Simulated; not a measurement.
Basis sets compared for InMe2F (C2H6FIn). Total charge 0; singlet. Geometry B3LYP-D4/def2-SVP. The program on 4 threads of Intel Xeon on a shared host; times are rough, and most runs start from earlier orbitals.

```
atom   x (Å)   y (Å)   z (Å)
 In1  -0.385   0.044   0.217
  C2   1.253   0.353   1.600
  H3   1.822   1.248   1.310
  H4   1.929  -0.514   1.589
  H5   0.839   0.489   2.608
  C6  -0.784  -0.405  -1.864
  H7  -0.411  -1.412  -2.106
  H8  -0.280   0.323  -2.516
  H9  -1.869  -0.365  -2.029
 F10  -2.113   0.239   1.190
```

In the def2 sets In takes a core potential; there is no spin–orbit coupling.

Binding counts from free atoms (In doublet, C triplet, H doublet, F doublet) in the same basis, without a counterpoise term.

```tsv
level	functions	energy (Eh)	HOMO (eV)	LUMO (eV)	binding per atom (eV)	wall time
PBE-D4/def2-SVP	98	-369.4708	-6.26	-1.62	3.61	1.2 s
PBE0-D4/def2-SVP	98	-369.4867	-7.60	-0.92	3.55	1.6 s
```

(1) Estimate the rows for PBE-D4/def2-TZVP, PBE0-D4/def2-TZVP.

Answers

(1) 
```json
{"level": "PBE-D4/def2-TZVP", "functions": "179", "energy (Eh)": "-369.7027", "HOMO (eV)": "-6.46", "LUMO (eV)": "-1.75", "binding per atom (eV)": "3.61", "wall time": "2.3 s"}
{"level": "PBE0-D4/def2-TZVP", "functions": "179", "energy (Eh)": "-369.7130", "HOMO (eV)": "-7.69", "LUMO (eV)": "-1.04", "binding per atom (eV)": "3.55", "wall time": "3.2 s"}
```
